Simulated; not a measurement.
`[AlH2][SiH2][GeH3]` + `BCO/C=N/C` → `BCO[SiH2][AlH2]` + `C/N=[CH]\[GeH3]`  (redistribution)

Program: an electronic-structure code. Geometries: PBE0-D4/def2-TZVP. ΔE: electronic, gas phase. CBS: MP2 limit from def2 TZ/QZ plus the TZ coupled-cluster correction, frozen cores. Double bonds are as drawn, so ΔE can hold a change between cis and trans. For Ge outer-core shells are correlated without core-valence functions, which leaves a few kJ/mol of doubt a bond. Scalar relativity is left out up to krypton. One conformer a species, not always the lowest.

```
             species  MP2/def2-TZVPP energy (Eh)
`[AlH2][SiH2][GeH3]`                 -2610.76254
         `BCO/C=N/C`                  -273.35572
   `BCO[SiH2][AlH2]`                  -673.68863
   `C/N=[CH]\[GeH3]`                 -2210.43645
```

Question: Work out ΔE.

Answer: ΔE = (-673.68863) + (-2210.43645) − (-2610.76254) − (-273.35572) = -0.00682 Eh = -17.9 kJ/mol. CCSD(T)/CBS gives -19.1 kJ/mol.

Largest T1 diagnostic among the species: 0.013.

The D4 term adds −4.9 kJ/mol with B3LYP and −2.6 kJ/mol with PBE0; it sums over pairs of atoms, weighted by their polarisabilities, and B3LYP, whose exchange is more repulsive, gets the larger term.

B3LYP here is the variant with VWN-RPA as its local correlation; programs differ in this.

Wall-clock times of runs on species here (10 to 14 atoms): PBE0-D4/def2-TZVPP single point (4 runs), 2.3 to 4.1 s each; CCSD(T)/def2-TZVPP single point (4 runs), 1.8 to 3.8 min each. They ran on 2 to 4 threads of various Arm Neoverse and Intel Xeon processors. The hosts were shared, so the times are rough. The program was a development build.
